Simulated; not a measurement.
Valence configurations of Cf II (all share [Rn]). All-electron calculation, Dirac Kohn-Sham, PBEsol, spin-unpolarised, spherical densities, point nucleus; open shells fill j = l - 1/2 first. Program: a radial shooting solver on a logarithmic mesh with Libxc functionals. Energies are relative to 5f10 7s1; eigenvalues in eV.

valence           E (eV)  e(5f5/2)  e(5f7/2)  e(6d3/2)  e(7p1/2)  e(7s1/2)
5f10 7s1           0.000   -11.291    -9.682         -         -    -9.351
5f10.5 7s0.5       0.254    -8.844    -7.286         -         -    -8.595
5f9.5 7s1.5        0.620   -13.943   -12.282         -         -   -10.098
5f10 6d0.5 7s0.5   1.277   -10.672    -9.066    -6.435         -    -9.031
5f9 7s2            2.215   -16.756   -15.044         -         -   -10.821
5f10 6d1           2.594   -10.103    -8.499    -6.063         -         -
5f10 7p1           3.490   -12.431   -10.818         -    -6.525         -
5f9 6d1 7s1        4.109   -15.215   -13.510    -8.088         -   -10.117
5f9 7s1 7p1        6.169   -17.846   -16.131         -    -7.458   -11.442
5f9 6d2            6.256   -13.830   -12.130    -7.195         -         -

NIST lists [Rn] 5f10 7s1 as the ground configuration; this level of theory agrees among the configurations tried. The energies are those of spherical spin-averaged densities, not of single terms.

Cost: 10 timed runs behind this took 0.21 to 0.24 s of wall time each (median 0.23 s), on one thread (processor not recorded).
